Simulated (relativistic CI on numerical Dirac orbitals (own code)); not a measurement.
# Energy levels of Np34+

These numbers are calculated, not measured: Dirac-Coulomb-Breit CI, orbitals from a KLI potential per configuration, model QED (radiative potential, 1s self-energy scaled to tabulated hydrogen-like ionisation energies), unscaled Slater integrals (own radial code, finite nucleus).

CI space (outside the closed core [Ar] 3d10): 4s2 4p6 4d10 4f13, 4s2 4p6 4d10 4f12 5s, 4s2 4p6 4d9 4f14, 4s2 4p6 4d10 4f11 5s2, 4s2 4p6 4d10 4f12 5p, 4s2 4p6 4d10 4f11 5s 5p, 4s2 4p5 4d10 4f14, 4s2 4p6 4d10 4f12 5d, 4s2 4p6 4d10 4f11 5p2, 4s2 4p6 4d10 4f11 5s 5d, 4s2 4p6 4d9 4f12 5s2, 4s 4p6 4d10 4f14, 4s2 4p6 4d10 4f12 6s, 4s2 4p6 4d9 4f13 5p, 4s2 4p6 4d8 4f14 5s, 4s2 4p6 4d10 4f12 5g. Levels of other configurations are missing.

The lowest level is 4s2 4p6 4d10 4f13 2F°_7/2, with 100 % of that term; Hund's rules for 4s2 4p6 4d10 4f13 give 2F° with J = 7/2, in agreement.

```csv
No.,Configuration,Term,J,E (cm⁻¹),%,Landé g,jj configuration (%)
1,4s2 4p6 4d10 4f13,2F°,7/2,0,100,1.138,4f7/2^7 (100)
2,4s2 4p6 4d10 4f13,2F°,5/2,99245,100,0.851,4f5/2^5 4f7/2^8 (100)
3,4s2 4p6 4d10 4f12 5s,4H,13/2,1477943,96,1.219,4f7/2^6 5s (97)
4,4s2 4p6 4d10 4f12 5s,2H,11/2,1490821,59,1.092,4f7/2^6 5s (96)
5,4s2 4p6 4d10 4f12 5s,4F,9/2,1493527,64,1.242,4f7/2^6 5s (100)
6,4s2 4p6 4d10 4f12 5s,2G,7/2,1501592,39,1.033,4f7/2^6 5s (99)
7,4s2 4p6 4d10 4f12 5s,2D,5/2,1541374,51,1.235,4f7/2^6 5s (96)
8,4s2 4p6 4d10 4f12 5s,2D,3/2,1542229,52,0.785,4f7/2^6 5s (93)
9,4s2 4p6 4d10 4f12 5s,4H,9/2,1577911,76,0.968,4f5/2^5 4f7/2^7 5s (99)
10,4s2 4p6 4d10 4f12 5s,4H,11/2,1578709,63,1.112,4f5/2^5 4f7/2^7 5s (99)
11,4s2 4p6 4d10 4f12 5s,4F,7/2,1590519,61,1.056,4f5/2^5 4f7/2^7 5s (99)
12,4s2 4p6 4d10 4f12 5s,2G,9/2,1595138,38,1.107,4f5/2^5 4f7/2^7 5s (100)
13,4s2 4p6 4d10 4f12 5s,4F,5/2,1599389,63,0.979,4f5/2^5 4f7/2^7 5s (98)
14,4s2 4p6 4d10 4f12 5s,2F,7/2,1601582,58,1.066,4f5/2^5 4f7/2^7 5s (98)
15,4s2 4p6 4d10 4f12 5s,4P,1/2,1612866,56,2.190,4f7/2^6 5s (91)
16,4s2 4p6 4d10 4f12 5s,4P,5/2,1638033,55,1.284,4f5/2^5 4f7/2^7 5s (93)
17,4s2 4p6 4d10 4f12 5s,4F,3/2,1640442,41,1.052,4f5/2^5 4f7/2^7 5s (85)
18,4s2 4p6 4d10 4f12 5s,2I,13/2,1653079,96,1.078,4f5/2^5 4f7/2^7 5s (97)
19,4s2 4p6 4d10 4f12 5s,2I,11/2,1653651,95,0.926,4f5/2^5 4f7/2^7 5s (97)
20,4s2 4p6 4d10 4f12 5s,4P,3/2,1665291,67,1.567,4f5/2^5 4f7/2^7 5s (97)
21,4s2 4p6 4d10 4f12 5s,2P,1/2,1675212,74,1.175,4f5/2^5 4f7/2^7 5s (98)
22,4s2 4p6 4d10 4f12 5s,4H,7/2,1682279,62,0.759,4f5/2^4 4f7/2^8 5s (98)
23,4s2 4p6 4d10 4f12 5s,2H,9/2,1690256,48,0.985,4f5/2^4 4f7/2^8 5s (99)
24,4s2 4p6 4d10 4f12 5s,2D,5/2,1729468,47,1.168,4f5/2^4 4f7/2^8 5s (95)
25,4s2 4p6 4d10 4f12 5s,2D,3/2,1729779,47,0.841,4f5/2^4 4f7/2^8 5s (89)
26,4s2 4p6 4d10 4f12 5s,2S,1/2,1829795,68,1.959,4f5/2^4 4f7/2^8 5s (93)
27,4s2 4p6 4d10 4f12 5p,4G°,11/2,2059423,59,1.196,4f7/2^6 5p1/2 (97)
28,4s2 4p6 4d10 4f12 5p,2I°,13/2,2065983,44,1.115,4f7/2^6 5p1/2 (97)
29,4s2 4p6 4d10 4f12 5p,2F°,7/2,2074728,32,1.191,4f7/2^6 5p1/2 (100)
30,4s2 4p6 4d10 4f12 5p,2G°,9/2,2079164,35,1.085,4f7/2^6 5p1/2 (100)
31,4s2 4p6 4d10 4f12 5p,2D°,3/2,2121794,40,1.075,4f7/2^6 5p1/2 (95)
32,4s2 4p6 4d10 4f12 5p,2F°,5/2,2124015,46,0.946,4f7/2^6 5p1/2 (95)
33,4s2 4p6 4d10 4f12 5p,4I°,11/2,2157589,53,0.992,4f5/2^5 4f7/2^7 5p1/2 (100)
34,4s2 4p6 4d10 4f12 5p,4G°,9/2,2159802,33,1.045,4f5/2^5 4f7/2^7 5p1/2 (100)
35,4s2 4p6 4d10 4f12 5p,4G°,7/2,2171863,31,1.027,4f5/2^5 4f7/2^7 5p1/2 (99)
36,4s2 4p6 4d10 4f12 5p,2H°,9/2,2176863,33,1.002,4f5/2^5 4f7/2^7 5p1/2 (99)
37,4s2 4p6 4d10 4f12 5p,4F°,5/2,2178766,40,1.124,4f5/2^5 4f7/2^7 5p1/2 (100)
38,4s2 4p6 4d10 4f12 5p,2F°,7/2,2185200,31,1.060,4f5/2^5 4f7/2^7 5p1/2 (100)
39,4s2 4p6 4d10 4f12 5p,2P°,1/2,2197753,47,0.664,4f7/2^6 5p1/2 (93)
40,4s2 4p6 4d10 4f12 5p,4P°,3/2,2218891,27,1.210,4f5/2^5 4f7/2^7 5p1/2 (90)
41,4s2 4p6 4d10 4f12 5p,4G°,5/2,2223952,28,1.054,4f5/2^5 4f7/2^7 5p1/2 (88)
42,4s2 4p6 4d10 4f12 5p,2K°,13/2,2231434,71,0.971,4f5/2^5 4f7/2^7 5p1/2 (97)
43,4s2 4p6 4d10 4f12 5p,2H°,11/2,2237102,63,1.036,4f5/2^5 4f7/2^7 5p1/2 (97)
44,4s2 4p6 4d10 4f12 5p,4P°,1/2,2244182,54,1.802,4f5/2^5 4f7/2^7 5p1/2 (100)
45,4s2 4p6 4d10 4f12 5p,4D°,3/2,2255854,48,1.245,4f5/2^5 4f7/2^7 5p1/2 (99)
```

Energies count from the lowest computed level; ° marks odd parity. Filled j subshells are mostly left out of the jj labels.

The mean weight of the leading LS term, summed over parents, in these 45 levels is 55 %, and that of the leading jj configuration (from the same eigenvectors) 97 %, so the LS labels are nominal.

At this charge energies of transitions that change n are usually good to better than 1 %, and those within a shell (Δn = 0) to a few per cent. Terms inside the open d or f shell come out too wide with unscaled integrals, by 10 to 20 % near the neutral atom and by less at high charge.

LS names give the leading component of a level, which can be under half, so a name can repeat, a term be missing and a line seem to break the LS rules.

Time and hardware: the calculation behind this took 3.1 s on one thread (processor not recorded).
